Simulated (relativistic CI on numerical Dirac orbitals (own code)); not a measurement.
Cm XXVI: computed level list

Calculated at this level of theory: Dirac-Coulomb-Breit CI, separate exchange-only KLI orbitals for each configuration, model QED (radiative potential, 1s self-energy scaled to tabulated hydrogen-like ionisation energies), unscaled Slater integrals (own radial code, finite nucleus).

Configuration list (outside the closed core [Kr] 4d10 4f14): 5s2 5p6 5d3, 5s2 5p6 5d2 5f, 5s2 5p5 5d4, 5s2 5p6 5d2 6s, 5s2 5p6 5d2 5g, 5s 5p6 5d4, 5s2 5p5 5d3 5f, 5s2 5p6 5d2 6p, 5s2 5p6 5d 5f 6s, 5s2 5p5 5d3 5g, 5s 5p6 5d3 5f, 5s2 5p6 5d 6s 6p, 5s2 5p6 5d2 6d, 5s2 5p5 5d3 6s, 5s2 5p6 5d 5f 5g, 5s 5p6 5d3 5g, 5s2 5p6 5d2 7s, 5s2 5p6 5d2 6f, 5s2 5p6 5d 5g 6p, 5s2 5p6 5d2 7p, 5s2 5p6 5d2 6g, 5s2 5p6 5d2 7d, 5s2 5p5 5d3 6d, 5s2 5p6 5d 5f2, 5s2 5p6 5f3, 5s2 5p6 5f2 6s, 5s2 5p6 5f2 5g, 5s2 5p5 5d 5f3, 5s2 5p6 5d 6s2, 5s2 5p6 5f 6s2, 5s2 5p6 5g 6s2, 5s2 5p5 5d 5f 6s2, 5s2 5p6 5d 6p2, 5s2 5p6 5f 6p2, 5s2 5p6 6s 6p2, 5s2 5p6 5g 6p2, 5s2 5p5 5d 5f 6p2. Double excitations out of closed p, d and f shells are left out; levels of such configurations are missing from the list, as are those of other unlisted configurations, and high levels can miss mixing partners. These lack a partner that the ground configuration has and come out too high: 5s2 5p6 5d2 6p, 5s2 5p5 5d3 5g, 5s 5p6 5d3 5f, 5s2 5p6 5d2 6d, 5s2 5p5 5d3 6s.

The lowest level is 5s2 5p6 5d3 4F_3/2, with 47 % of that term; Hund's rules for 5s2 5p6 5d3 give 4F with J = 3/2, in agreement.

```
No.  Configuration  Term     J  E (cm⁻¹)   %  Lifetime (s)
  1    5s2 5p6 5d3    4F   3/2         0  47              
  2    5s2 5p6 5d3    4F   5/2     96836  83      4.46e-05
  3    5s2 5p6 5d3    4P   3/2    108995  39      5.54e-05
  4    5s2 5p6 5d3    2G   7/2    117530  48      6.75e-03
  5    5s2 5p6 5d3    2H   9/2    118560  45      1.28e+02
  6    5s2 5p6 5d3    4P   1/2    119832  58      1.45e-04
  7    5s2 5p6 5d3    2D   5/2    164223  39      3.01e-04
  8    5s2 5p6 5d3    4F   7/2    213268  63      2.30e-05
  9    5s2 5p6 5d3    4F   9/2    222577  51      3.99e-05
 10    5s2 5p6 5d3    4P   3/2    232176  40      1.90e-05
 11    5s2 5p6 5d3    2P   1/2    237878  58      2.92e-05
 12    5s2 5p6 5d3    2D   5/2    240594  37      3.77e-05
 13    5s2 5p6 5d3    2H  11/2    242001  99      9.55e-05
 14    5s2 5p6 5d3    2D   5/2    257199  46      5.99e-05
 15    5s2 5p6 5d3    2F   7/2    259483  79      7.31e-05
 16    5s2 5p6 5d3    2D   3/2    300379  75      3.06e-05
 17    5s2 5p6 5d3    2G   9/2    338559  51      1.89e-05
 18    5s2 5p6 5d3    2D   3/2    366181  47      1.76e-05
 19    5s2 5p6 5d3    2D   5/2    389609  62      1.34e-05
 20    5p5 5d4(3P)   4P°   3/2    914559  21      3.23e-10
 21    5p5 5d4(5D)   6D°   5/2    993145  32      2.92e-10
 22    5p5 5d4(5D)   6D°   7/2   1012601  25      2.86e-10
 23    5p5 5d4(5D)   4P°   1/2   1014302  29      1.07e-10
 24    5p5 5d4(3F)   4F°   9/2   1016431  30      4.17e-10
 25    5p5 5d4(3P)   2D°   3/2   1020203  26      2.83e-10
 26    5p5 5d4(3F)   4G°  11/2   1032656  35      5.20e-10
 27    5p5 5d4(1G)   2G°   7/2   1033761  24      2.73e-10
 28    5p5 5d4(5D)   4F°   5/2   1045643  27      1.83e-10
 29    5p5 5d4(3F)   4D°   3/2   1048516  24      2.75e-10
 30    5p5 5d4(3F)   4D°   5/2   1059527  26      1.25e-10
```

Energies count from the lowest computed level; ° marks odd parity; lifetimes are radiative, by E1, M1, E2, M2, E3 decay to levels of this space only. Percentages are summed over parent terms; the parents shown are those of the largest component, closed shells are left out there.

The mean weight of the leading LS term, summed over parents, in these 30 levels is 46 %, and that of the leading jj configuration (from the same eigenvectors) 94 %, so jj coupling describes them better and the LS labels are nominal.

At this charge energies of transitions that change n are usually good to better than 1 %, and those within a shell (Δn = 0) to a few per cent. Terms inside the open d or f shell come out 10 to 20 % too wide with unscaled integrals.

LS names give the leading component of a level, which can be under half, so a name can repeat, a term be missing and a line seem to break the LS rules.

Run time: the calculation behind this needed 19 s on one thread of AMD EPYC 7R43 (Zen 3). The host was shared, so the time is rough.
